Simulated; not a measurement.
All-electron atom: the astatine ion At17+ in [Xe] 4f14. Method: non-relativistic Kohn-Sham, LDA (Slater exchange, Perdew-Wang correlation), spin-unpolarised, spherical densities, point nucleus; relativity is left out, which matters for an element this heavy; computed with a radial shooting solver on a logarithmic mesh with Libxc functionals.

Normalised radial functions P(r) = r R(r), r in bohr:

```
   r/bohr * 3d (the largest magnitude, 2.64, reaches the edge; | marks zero)
 0.001831 *
 0.002114 *
 0.002442 *
 0.002797 *
  0.00323 *
 0.003731 *
 0.004274 *
 0.004936 *
 0.005701 *
 0.006531 *
 0.007543 *
 0.008711 *
 0.009981 |*
  0.01153 |*
  0.01331 |*
  0.01525 | *
  0.01761 | *
  0.02034 |  *
   0.0233 |    *
  0.02691 |     *
  0.03108 |        *
  0.03561 |           *
  0.04113 |               *
   0.0475 |                   *
  0.05441 |                         *
  0.06284 |                               *
  0.07258 |                                     *
  0.08315 |                                           *
  0.09603 |                                                 *
   0.1109 |                                                     *
   0.1271 |                                                      *
   0.1467 |                                                     *
   0.1695 |                                                *
   0.1942 |                                         *
   0.2242 |                                 *
    0.259 |                        *
   0.2967 |                *
   0.3426 |         *
   0.3957 |    *
   0.4533 |  *
   0.5236 |*
   0.6046 *
   0.6927 *
      0.8 *
   0.9239 *
    1.059 *
    1.222 *
    1.412 *
    1.617 *
    1.868 *
    2.157 *
    2.472 *
    2.854 *
    3.297 *
    3.777 *
    4.362 *
```

3d: eigenvalue -3158.6 eV, 0 radial nodes, <r> = 0.155 bohr, 90 % of the charge inside 0.239 bohr.

Run time: the calculation behind this needed 0.13 s on one thread (processor not recorded).
